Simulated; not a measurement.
`BB1CN1` + `OC(F)Cl` → `BOC(F)Cl` + `B1CN1` at 600 K and 1 bar (cleavage of the B–B bond).

Calculated with an electronic-structure code (gas phase, PBE0-D4/def2-TZVP geometries, no zero-point term in ΔE). CCSD(T)/CBS is the MP2 limit (def2-TZVPP, def2-QZVPP) plus CCSD(T) − MP2 in def2-TZVPP, frozen cores. This one scheme is used for every species. Each species was taken in one conformer, which may not be the lowest.

```json
{"species": "`BB1CN1`", "CCSD(T)/CBS energy (Eh)": "-145.29038", "H − E (kJ/mol)": "221.0", "S (J/(mol·K))": "368.1"}
{"species": "`OC(F)Cl`", "CCSD(T)/CBS energy (Eh)": "-673.99326", "H − E (kJ/mol)": "131.3", "S (J/(mol·K))": "340.0"}
{"species": "`BOC(F)Cl`", "CCSD(T)/CBS energy (Eh)": "-699.41246", "H − E (kJ/mol)": "173.1", "S (J/(mol·K))": "388.8"}
{"species": "`B1CN1`", "CCSD(T)/CBS energy (Eh)": "-119.91915", "H − E (kJ/mol)": "176.3", "S (J/(mol·K))": "306.2"}
```

H − E and S are ideal-gas, rigid-rotor, harmonic terms from PBE0-D4/def2-TZVP, for one conformer and one mirror image of each species. 1 Eh = 2625.50 kJ/mol, R = 8.31446 J/(mol·K).

**Question.** By hand: ΔE, ΔH, ΔS and ΔG.

**Answer.** ΔE = (-699.41246) + (-119.91915) − (-145.29038) − (-673.99326) = -0.04797 Eh = -125.9 kJ/mol. Δ(H − E) = 173.1 + 176.3 − 221.0 − 131.3 = -2.9, so ΔH = -128.8 kJ/mol. ΔS = 388.8 + 306.2 − 368.1 − 340.0 = -13.1 J/(mol·K). ΔG = -128.8 − 600 × (-13.1)/1000 = -120.9 kJ/mol.

**Question.** By hand: the equilibrium constant, and the temperature at which ΔG would vanish if ΔH and ΔS stayed fixed.

**Answer.** log₁₀ K = −ΔG/(RT ln 10) = 10.5. ΔG = 0 at ΔH/ΔS = 9832 K, far beyond where these terms or the molecules hold.

The number of gas molecules stays the same, so ΔS is small and ΔH decides. A doubt of 5 kJ/mol in ΔE shifts log₁₀ K by 0.4 here. Other conformers and mirror images would add mixing entropy, several J/(mol·K) or more a flexible species. These are equilibria of isolated gas molecules and say nothing of rates. Largest T1 diagnostic: 0.015 (customary marks: 0.02 for closed shells, 0.045 for open ones).

Wall times of runs on species here (6 to 9 atoms): PBE0-D4/def2-TZVPP single point (4 runs), 1.1 to 4 s each; MP2/def2-QZVPP single point (3 runs), 8.5 to 28 s each; PBE0-D4/def2-TZVP relaxation (4 runs), 7 to 54 s each; CCSD(T)/def2-TZVPP single point (4 runs), 8 s to 2.7 min each; PBE0-D4/def2-TZVP vibrational analysis (4 runs), 29 s to 2.7 min each; CCSD(T)/def2-QZVPP single point, 8.6 min. They ran on 2 threads of various Arm Neoverse and Intel Xeon processors. The hosts were shared, and the program was a development build.
